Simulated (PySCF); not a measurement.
Spectrum to structure. Theory: PySCF, TDDFT wB97X-D/def2-SVPD, vertical, gas phase, core orbitals frozen in the response. Geometries: GFN2-xTB, one conformer each.

| state | E (eV) | f |
| --- | --- | --- |
| S1 | 3.01 | 0.0001 |
| S2 | 4.17 | 0.0006 |
| S3 | 6.19 | 0.224 |
| S4 | 6.66 | 0.044 |
| S5 | 6.74 | 0.184 |
| S6 | 7.20 | 0.035 |
| S7 | 7.36 | 0.039 |
| S8 | 7.41 | 0.0052 |

Triplets computed (Tamm–Dancoff): 2.52, 3.64, 4.25 eV.

Orbital energies (eV): HOMO-3 -11.47, HOMO-2 -10.85, HOMO-1 -10.54, HOMO -9.26, LUMO -0.80, LUMO+1 1.93, LUMO+2 2.07.

**Question.** Which candidate is it?
A. `N[SiH2]C(=O)NC[SiH3]`
B. `C/C(C=O)=N\[SiH2]O`
C. `N([SiH3])/N=C\C=C`
D. `CN[Si@@H]1CC=N1`
E. `N[SiH](N)C1=CC1`

**Answer.** B. Its S1, at 3.01 eV, is the lowest among the candidates; the nearest of the others has S1 at 4.40 eV. S1 is HOMO→LUMO (96%). Löwdin shares by element: HOMO nitrogen 36%, carbon 21% or more, oxygen 20% or more (atoms not listed hold the other 23%); LUMO carbon 41% or more, nitrogen 24%, oxygen 22% or more. At the same level the other candidates give, for their lowest levels:
- `C=C/C=N\N[SiH3]`: 4.89 eV (f 0.586); 5.15 eV (f 0.002); 5.85 eV (f 0.004); 6.83 eV (f 0.011); 6.93 eV (f 0.000); T1 2.93 eV; HOMO -8.03, LUMO 0.57 eV
- `N[SiH2]C(=O)NC[SiH3]`: 5.25 eV (f 0.004); 6.35 eV (f 0.013); 6.61 eV (f 0.045); 6.73 eV (f 0.052); 7.03 eV (f 0.035); T1 4.77 eV; HOMO -9.00, LUMO 1.27 eV
- `CN[Si@@H]1CC=N1`: 4.40 eV (f 0.001); 5.94 eV (f 0.003); 6.25 eV (f 0.030); 6.54 eV (f 0.020); 6.82 eV (f 0.010); T1 3.83 eV; HOMO -8.50, LUMO 1.57 eV
- `N[SiH](N)C1=CC1`: 5.56 eV (f 0.008); 5.92 eV (f 0.170); 6.50 eV (f 0.016); 6.72 eV (f 0.021); 7.07 eV (f 0.004); T1 3.88 eV; HOMO -8.89, LUMO 1.31 eV

Shape of the structure used: `[CH3:1]/[C:2]([CH:3]=[O:4])=[N:5]\[SiH2:6][OH:7]`: C1–C2–C3–O4 0°, C2–N5–Si6–O7 -144°, H–O7–Si6–N5 -38°.

Run times: 5 timed runs behind this (TDDFT wB97X-D/def2-SVPD; inputs of 14 to 17 atoms) took 31 s to 1.9 min of wall time each (median 72 s), on one thread of various Arm Neoverse and Intel Xeon processors (where recorded). Some hosts were shared with other jobs, which can slow a run.
